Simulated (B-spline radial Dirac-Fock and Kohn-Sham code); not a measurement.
These are calculated numbers from a B-spline atomic structure program; the model is configuration-average Dirac-Fock orbitals.

Question: This computed X-ray form factor belongs to an atom or ion in its tabulated ground configuration. Which?

```
sin θ/λ (Å⁻¹)       f₀
          0.1  101.269
         0.15   96.657
         0.25   86.731
          0.5   65.631
          0.9   45.549
          1.1   39.520
          1.4   32.815
          3.5   12.734
            5    8.723
```

Answer: Bh⁺, with 106 electrons in [Rn] 5f14 6d4 7s2. f₀ tends to the number of electrons as s goes to zero, which the first rows give only roughly, and the rate of fall reflects the nuclear charge, 107.

Question: This computed X-ray form factor belongs to an atom or ion in its tabulated ground configuration. Which?

```
sin θ/λ (Å⁻¹)      f₀
          0.4  12.661
          0.6  12.262
            1  11.152
          1.2  10.513
          1.8   8.627
          2.5   6.888
            3   5.946
            4   4.444
            5   3.249
```

Answer: Ce⁴⁵⁺, with 13 electrons in [Ne] 3s2 3p1. f₀ tends to the number of electrons as s goes to zero, which the first rows give only roughly, and the rate of fall reflects the nuclear charge, 58.

Question: This computed X-ray form factor belongs to an atom or ion in its tabulated ground configuration. Which?

| sin θ/λ (Å⁻¹) | f₀ |
| --- | --- |
| 0.1 | 55.651 |
| 0.25 | 53.871 |
| 0.4 | 50.787 |
| 0.8 | 39.035 |
| 0.9 | 35.943 |
| 1 | 32.990 |
| 1.1 | 30.239 |
| 1.8 | 18.084 |
| 4 | 7.816 |

Answer: Fr³¹⁺, with 56 electrons in [Kr] 4d10 4f10. f₀ tends to the number of electrons as s goes to zero, which the first rows give only roughly, and the rate of fall reflects the nuclear charge, 87.

Question: This computed X-ray form factor belongs to an atom or ion in its tabulated ground configuration. Which?

| sin θ/λ (Å⁻¹) | f₀ |
| --- | --- |
| 0.4 | 7.942 |
| 0.5 | 7.910 |
| 0.7 | 7.825 |
| 0.8 | 7.773 |
| 0.9 | 7.714 |
| 1 | 7.649 |
| 1.1 | 7.578 |
| 1.2 | 7.502 |
| 6 | 2.563 |

Answer: Tb⁵⁷⁺, with 8 electrons in [He] 2s2 2p4. f₀ tends to the number of electrons as s goes to zero, which the first rows give only roughly, and the rate of fall reflects the nuclear charge, 65.
